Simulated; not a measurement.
Consider the formal exchange of groups at a B–F bond: `F[B](F)[SnH3]` + `C=C(C)C` → `C[B](F)[SnH3]` + `C=C(C)F`.

Gas-phase electronic energies from the program, PBE0-D4/def2-TZVP geometries. CBS: MP2 limit from def2 TZ/QZ plus the TZ coupled-cluster correction, frozen cores. This one scheme is used for every species. Functionals use def2-TZVPP. B3LYP here is the variant with VWN-RPA as its local correlation; programs differ in this. Elements past krypton have def2 core potentials. For Sn outer-core shells are correlated without core-valence functions, which leaves a few kJ/mol of doubt a bond.

| level | ΔE (kJ/mol) |
| --- | --- |
| PBE0-D4 | 167.6 |
| ωB97M-V | 171.3 |
| r2SCAN | 166.3 |
| PBE0 | 166.6 |
| B3LYP | 167.9 |
| CCSD/def2-TZVPP | 180.7 |
| CCSD(T)/def2-TZVPP | 180.2 |
| CCSD/CBS(def2) | 178.3 |

(1) What does CCSD(T)/CBS give? (Estimate.)

Largest T1 diagnostic among the species: 0.014.

Results:

(1) Computed: +177.9 kJ/mol. The listed levels differ from it by -10.3, -6.6, -11.6, -11.3, -10.0, 2.8, 2.3, 0.4 kJ/mol.

From PBE to PBE0 (25 % exact exchange), in def2-TZVPP and without D4, ΔE moves by +6.6 kJ/mol.

CCSD(T)/CBS has its own doubt, a few kJ/mol and more with outer-core shells, so smaller differences from it don't rank the levels.

Wall times of runs on species here (7 to 12 atoms): PBE0-D4/def2-TZVPP single point (4 runs), 1.4 to 2.9 s each; PBE0-D4/def2-TZVP vibrational analysis (3 runs), 53 to 99 s each. They ran on 2 to 4 threads of Arm Neoverse V1 or Arm Neoverse V2. The hosts were shared with other jobs. The program was a development build.
